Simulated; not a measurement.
Series Al-XY, Y = methyl, computed as singlets and as triplets. Gas-phase values, no solvent. One relaxed conformer stands for each flexible species; it need not be the lowest. Strings in code marks are SMILES.

Quantity: adiabatic spin-state energy, in kcal/mol. The restricted reference of `[C-]#[N+][Al-][CH3]` is unstable towards unrestricted orbitals.

Starting species: `[C-]#[N+][Al-][CH3]` (charge -1, multiplicity 1). Species formed or compared: `[C-]#[N+][Al-][CH3]`: multiplicity 3 minus multiplicity 1 (charge -1, multiplicity 3), with this geometry (Å):

```xyz
7

C      2.9878    -0.2052     0.9299
N      2.0222    -0.3941     0.2938
Al     0.4890    -0.7157    -0.7495
C     -1.1386     0.1892     0.0034
H     -1.3652    -0.1777     1.0101
H     -0.9964     1.2738     0.0566
H     -2.0099    -0.0052    -0.6300
```

Estimate the adiabatic spin-state energy that frozen-core SC-NEVPT2@CASSCF(6e,6o)/aug-cc-pVTZ // PBE0-D3(BJ)/def2-TZVPD returns for this input.

17.3 kcal/mol. The active natural occupations are 1.98, 1.95, 1.95, 0.05, 0.05 and 0.02 in the singlet, and 1.95, 1.95, 1.00, 1.00, 0.05 and 0.05 in the triplet. A (6e,6o) space need not hold the same orbitals in both states, and the value depends on which orbitals are active.
